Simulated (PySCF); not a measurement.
C3H9BO.
Structure used (PBE0-D3(BJ)/def2-SVP), in Å, numbered top down from 1:
```xyz
14
C3H9BO angstrom
B      2.5265   -0.2366   -0.0149
C      1.1863    0.4847    0.3000
C     -0.0990   -0.1927   -0.1143
O     -1.1884    0.5976    0.2631
C     -2.4186    0.0423   -0.0742
H      2.5677   -1.3149   -0.5688
H      3.5719    0.2848    0.3015
H      1.2383    1.5021   -0.1367
H      1.1710    0.6899    1.3898
H     -0.1690   -1.1987    0.3526
H     -0.1054   -0.3633   -1.2125
H     -3.2076    0.7305    0.2608
H     -2.5243   -0.1058   -1.1682
H     -2.5807   -0.9404    0.4138
```

Jobs on this species (14 atoms, 40 electrons) with PySCF (density fitting). Hardware of each: Arm Neoverse N1, one thread, on a shared host. The host was shared with other jobs, so the times are rough. Peak memory is the resident size of the whole Python process, interpreter and libraries included.

Problem. Rank these jobs by wall time, shortest first.
A. delta-SCF UKS SCAN, pcX-2 on the ionised atom, pcseg-1 elsewhere, non-relativistic; ΔSCF core ionisation, 5 holes; 146 basis functions
B. delta-SCF UKS HF, pcX-2 on the ionised atom, pcseg-1 elsewhere, spin-free X2C; ΔSCF core ionisation, 5 holes; 146 basis functions
C. delta-SCF UKS PBE, pcX-2 on the ionised atom, pcseg-1 elsewhere, spin-free X2C; ΔSCF core ionisation, 5 holes; 146 basis functions

Solution. B (31 s), C (57 s), A (1.7 min).

All jobs:

```csv
level and settings,work,basis functions,SCF cycles,wall time,peak memory
"delta-SCF UKS HF, pcX-2 on the ionised atom, pcseg-1 elsewhere, spin-free X2C","ΔSCF core ionisation, 5 holes",146,69,31 s,0.56 GiB
"PBE0-D3(BJ)/def2-SVP, grid level 1",geometry optimisation from a GFN2-xTB start shaken at random,115,42,49 s,0.47 GiB
"delta-SCF UKS PBE, pcX-2 on the ionised atom, pcseg-1 elsewhere, spin-free X2C","ΔSCF core ionisation, 5 holes",146,165,57 s,0.53 GiB
"delta-SCF UKS SCAN, pcX-1 on the ionised atom, pcseg-1 elsewhere, spin-free X2C","ΔSCF core ionisation, 5 holes",125,105,58 s,0.48 GiB
"delta-SCF UKS PBE0, pcX-2 on the ionised atom, pcseg-1 elsewhere, spin-free X2C","ΔSCF core ionisation, 5 holes",146,74,59 s,0.56 GiB
"delta-SCF UKS B3LYP, pcX-2 on the ionised atom, pcseg-1 elsewhere, spin-free X2C","ΔSCF core ionisation, 5 holes",146,76,64 s,0.63 GiB
"delta-SCF UKS SCAN, def2-TZVP on the ionised atom, pcseg-1 elsewhere, spin-free X2C","ΔSCF core ionisation, 5 holes",132,110,68 s,0.48 GiB
"delta-SCF UKS SCAN, pcX-2 on the ionised atom, pcseg-1 elsewhere, spin-free X2C","ΔSCF core ionisation, 5 holes",146,119,77 s,0.51 GiB
"delta-SCF UKS SCAN, pcX-2 on the ionised atom, pcseg-1 elsewhere, non-relativistic","ΔSCF core ionisation, 5 holes",146,179,1.7 min,0.53 GiB
```

Problem. What do all jobs in the table cost together?

Solution. About 9.4 min; the longest takes about 18 % of that, and about 3.3 times as long as the shortest.
